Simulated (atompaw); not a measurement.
## Cu (Z = 29): PAW (atompaw) pseudisation with PBE, scalar-relativistic reference atom.

atompaw 4.2.0.5 input, output lines left out:

```
Cu 29
GGA-PBE scalarrelativistic loggrid 1500 logderivrange -7 5 301
4 4 3 0 0 0
4 0 1
4 1 0
0 0 0
c
c
c
v
c
v
v
v
2
2.50 2.25 1.90 1.40
y
4.3
n
n
y
4.6
n
custom rrkj gramschmidtortho sinc
bessel
2.50
2.50
1.00
2.50
0.95
0.95
```

All-electron outer shells of the reference configuration (PBE, scalar-relativistic, ld1.x):

```json
{"shell": "2p", "level (eV)": "-916.98", "outermost node (bohr)": "–", "outermost maximum (bohr)": "0.16"}
{"shell": "3s", "level (eV)": "-114.70", "outermost node (bohr)": "0.29", "outermost maximum (bohr)": "0.61"}
{"shell": "3p", "level (eV)": "-72.14", "outermost node (bohr)": "0.26", "outermost maximum (bohr)": "0.62"}
{"shell": "3d", "level (eV)": "-5.04", "outermost node (bohr)": "–", "outermost maximum (bohr)": "0.60"}
{"shell": "4s", "level (eV)": "-4.61", "outermost node (bohr)": "0.89", "outermost maximum (bohr)": "2.27"}
{"shell": "4p", "level (eV)": "-0.70", "outermost node (bohr)": "0.97", "outermost maximum (bohr)": "3.65"}
```

Problem. Does the generator finish with these settings?

Solution. Yes, a potential is produced.

Problem. Estimate the cutoffs (Ry, on a coarse ladder) from which the occupation-weighted sum of valence levels, in a spherical-Bessel basis at the reference potential, stays within 10 and 1 mRy of its value at 400 Ry.

Solution. 160 Ry and 300 Ry.

Problem. What does a ghost test show?

Solution. No extra level below or beside the all-electron valence levels (s, p, d, f tested).

Problem. Is the overlap operator S = 1 + Σ q|β⟩⟨β| positive definite (Bessel basis up to 400 Ry)?

Solution. Yes: its lowest eigenvalue is 0.63 (p channel).

Problem. Which valence shell sets the plane-wave cutoff?

Solution. 3d: its level needs 160 Ry to come within 1 mRy, against 120 Ry for 3p.

The atompaw run behind this needed 4.6 s of wall time on one thread (processor not recorded).
